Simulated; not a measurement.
The neptunium ion Np83+, configuration [Ne].

All-electron calculation, Dirac Kohn-Sham, LDA (Slater exchange, Perdew-Wang correlation), spin-unpolarised, spherical densities, finite nucleus; Fermi nuclear charge, rms radius 5.7436 fm. Program: a radial shooting solver on a logarithmic mesh with Libxc functionals.

Energy parts (Ry):
| part | energy |
|---|---|
| total | -37251.6339 |
| kinetic | 48623.5279 |
| electron-nucleus | -87728.6728 |
| Hartree | 2205.1107 |
| exchange-correlation | -351.5997 |

Orbitals (lengths in bohr, moments of r in powers of bohr; <r^-3> diverges for s and p1/2; r(max) is where P^2 peaks):
orbital  occ.  eigenvalue (Ry)  <r^-3>  <1/r>    r(max)       <r^4>
1s1/2       2        -9365.894       -  124.8  0.007975   1.847e-07
2s1/2       2        -2241.111       -  32.12   0.04745  0.00002335
2p1/2       2        -2195.892       -  32.05   0.03365  0.00001313
2p3/2       4        -1889.276   38160  23.45   0.04252  0.00002462
3s1/2       0        -925.9697       -  12.81    0.1278   0.0006202
3p1/2       0        -910.7595       -  12.74    0.1172   0.0004980
3p3/2       0        -824.3947   11820  10.32    0.1324   0.0007478

The highest occupied level is 2p3/2 at -25705 eV. Summed over all electrons, <r^2> = 0.02700 bohr^2, which gives a Langevin (diamagnetic) susceptibility term of -0.0214 x 10^-6 cm^3/mol. The electron density at the nucleus is 6.425e+06 e/bohr^3. The density falls to 0.001 e/bohr^3 at r = 0.25 bohr.

Run time: the run behind this took 0.04 s on one thread (processor not recorded).
